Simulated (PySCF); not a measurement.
Isomers of C6H11FO, mass 118.079 u with the commonest isotopes. Method: PBE0/pcSseg-1 in PySCF (dipole) on a GFN2-xTB geometry, gas phase. One conformer each, none proved a minimum here; rigid rotors.

Question: Order these by rotational constant C, smallest first.
A. `[CH3:1][CH:2]([CH3:3])[CH2:4][CH2:5][C:6](=[O:7])[F:8]` with C1–C2–C4–C5 173°, C2–C4–C5–C6 -173°, C4–C5–C6–O7 1°
B. `[CH3:1][C@@H:2]1[CH2:3][CH2:4][C@@H:5]([CH2:6][F:7])[O:8]1` with C4–C5–C6–F7 48°, C1–C2–C3–C4 -156°, C2–C3–C4–C5 26°, C3–C4–C5–C6 -130°, C4–C5–O8–C2 -17°
C. `[CH3:1][CH2:2]/[C:3](=[CH:4]\[F:5])[CH2:6][CH2:7][OH:8]` with C1–C2–C3–C4 99°, C2–C3–C6–C7 -87°, C3–C6–C7–O8 -67°, C6–C7–O8–H 57°

Answer: A (770.3 MHz), C (1001 MHz), B (1302 MHz).

Question: Order these by dipole moment, smallest first.
A. `[CH3:1][CH:2]([CH3:3])[CH2:4][CH2:5][C:6](=[O:7])[F:8]` with C1–C2–C4–C5 173°, C2–C4–C5–C6 -173°, C4–C5–C6–O7 1°
B. `[CH3:1][C@@H:2]1[CH2:3][CH2:4][C@@H:5]([CH2:6][F:7])[O:8]1` with C4–C5–C6–F7 48°, C1–C2–C3–C4 -156°, C2–C3–C4–C5 26°, C3–C4–C5–C6 -130°, C4–C5–O8–C2 -17°
C. `[CH3:1][CH2:2]/[C:3](=[CH:4]\[F:5])[CH2:6][CH2:7][OH:8]` with C1–C2–C3–C4 99°, C2–C3–C6–C7 -87°, C3–C6–C7–O8 -67°, C6–C7–O8–H 57°

Answer: B (1.62 D), C (1.80 D), A (3.25 D).

Question: Order these by rotational constant A, smallest first.
A. `[CH3:1][CH:2]([CH3:3])[CH2:4][CH2:5][C:6](=[O:7])[F:8]` with C1–C2–C4–C5 173°, C2–C4–C5–C6 -173°, C4–C5–C6–O7 1°
B. `[CH3:1][CH2:2]/[C:3](=[CH:4]\[F:5])[CH2:6][CH2:7][OH:8]` with C1–C2–C3–C4 99°, C2–C3–C6–C7 -87°, C3–C6–C7–O8 -67°, C6–C7–O8–H 57°
C. `[CH3:1][C@@H:2]1[CH2:3][CH2:4][C@@H:5]([CH2:6][F:7])[O:8]1` with C4–C5–C6–F7 48°, C1–C2–C3–C4 -156°, C2–C3–C4–C5 26°, C3–C4–C5–C6 -130°, C4–C5–O8–C2 -17°

Answer: B (2458 MHz), C (3519 MHz), A (4553 MHz).

```csv
SMILES,point group,Ia (u·Å²),Ib (u·Å²),Ic (u·Å²),κ,μa (D),μb (D),μc (D)
CC(C)CCC(=O)F,C1,111.00,581.27,656.07,-0.95,2.86,1.42,0.61
C[C@@H]1CC[C@@H](CF)O1,C1,143.61,348.78,388.12,-0.87,0.13,1.48,0.63
CC/C(=C\F)CCO,C1,205.59,361.24,505.06,-0.45,0.71,1.64,0.28
```

Time and hardware: 3 timed runs behind this (PBE0/pcSseg-1 NMR shielding; inputs of 19 atoms) needed 34 to 56 s of wall time each, on one thread of Arm Neoverse N1 or Arm Neoverse V2. The hosts were shared with other jobs.
